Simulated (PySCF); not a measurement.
Gas-phase XPS of TiF4(dth), computed

Species: TiF4(dth), C4H10F4S2Ti (singlet state).
Z-matrix (Å and degrees, PBE0-D3(BJ)/def2-SVP geometry), rows numbered from 1:
```
Ti
F   1  1.7913
F   1  1.7894  2  145.62
S   1  2.7615  2   74.60  3    41.05
C   4  1.8000  1  105.14  2  -173.20
C   4  1.8103  1  100.21  2   -67.88
C   6  1.5177  4  115.82  1   -44.89
S   7  1.8106  6  115.83  4    65.40
C   8  1.8004  1  104.40  2   -18.07
H   5  1.0992  4  110.60  1   158.74
H   5  1.0985  4  105.83  1   -83.21
H   5  1.0977  4  110.65  1    33.77
H   6  1.1024  4  107.85  1  -168.48
H   6  1.1003  4  104.38  1    78.01
H   7  1.1004  6  111.38  4   -53.75
H   7  1.1024  6  109.94  4  -172.06
H   9  1.0976  8  110.67  1    35.27
H   9  1.0985  8  105.72  1   -81.64
H   9  1.0991  8  110.59  1   160.34
F   1  1.7389  2   99.96  3  -126.39
F   1  1.7383  2  100.63  3   126.00
```

Level of theory: PySCF 2.14.0, delta-SCF UKS SCAN, pcX-2 on the ionised atom (unc-x2c-TZVPall on a metal), pcseg-1 elsewhere, spin-free X2C. These are vertical core ionisation energies against the vacuum level, from separate self-consistent calculations with and without the core hole.

Question: What binding energy does each computed site have?

Answer: 
```json
{"atom(s)": "Ti1", "environment": "titanium bonded to 4 F and 2 S", "level": "Ti 2p3/2", "binding energy (eV)": "464.20", "2p1/2 (eV)": "469.92", "above the level's lowest (eV)": "0.00", "count": "1"}
{"atom(s)": "F2/F3", "environment": "fluorine bonded to Ti", "level": "F 1s", "binding energy (eV)": "690.40", "2p1/2 (eV)": "–", "above the level's lowest (eV)": "0.00", "count": "2"}
{"atom(s)": "S4/S8", "environment": "sulfur bonded to 2 C and Ti", "level": "S 1s", "binding energy (eV)": "2477.75", "2p1/2 (eV)": "–", "above the level's lowest (eV)": "0.00", "count": "2"}
{"atom(s)": "C5/C9", "environment": "carbon bonded to S and 3 H", "level": "C 1s", "binding energy (eV)": "291.59", "2p1/2 (eV)": "–", "above the level's lowest (eV)": "0.00", "count": "2"}
{"atom(s)": "C6/C7", "environment": "carbon bonded to C, S and 2 H", "level": "C 1s", "binding energy (eV)": "291.99", "2p1/2 (eV)": "–", "above the level's lowest (eV)": "+0.40", "count": "2"}
{"atom(s)": "F20/F21", "environment": "fluorine bonded to Ti", "level": "F 1s", "binding energy (eV)": "690.79", "2p1/2 (eV)": "–", "above the level's lowest (eV)": "+0.39", "count": "2"}
```

Lowest listed C 1s: C5/C9, bonded to S and 3 H. Highest, 0.40 eV above it: C6/C7, bonded to S, C and 2 H.

The listed F 1s values span 0.39 eV, from F2/F3 (bonded to Ti) to F20/F21 (bonded to Ti).

Question: Which photon energy gives electrons from C 1s of C6/C7 a kinetic energy of 150 eV, and what is their de Broglie wavelength?

Answer: hν = 291.99 + 150 = 441.99 eV, recoil neglected; λ = 12.264 Å/√(E/eV) = 1.00 Å.

Topologically equivalent atoms share the value of their first member; where this conformer doesn't relate them by symmetry, their own values could differ. Not every level is listed. The 2p values add to the ΔSCF energy of one spin-free hole a correction within the shell (spin–orbit coupling, ligand field). 2p1/2 minus 2p3/2 (ligand field included): Ti 5.72 eV. Satellites of the metal's 2p lines aren't described. Geometry: PBE0-D3(BJ)/def2-SVP; no solvent, vibrations or thermal averaging. Metal 2p energies of this one-determinant scheme are less reliable than its 1s energies.

Cost: the PySCF run behind this (21 atoms in its input) needed 1.9 min of wall time on 2 threads of AMD EPYC 7B13, with a peak memory of 1.5 GiB. The host was shared with other jobs.
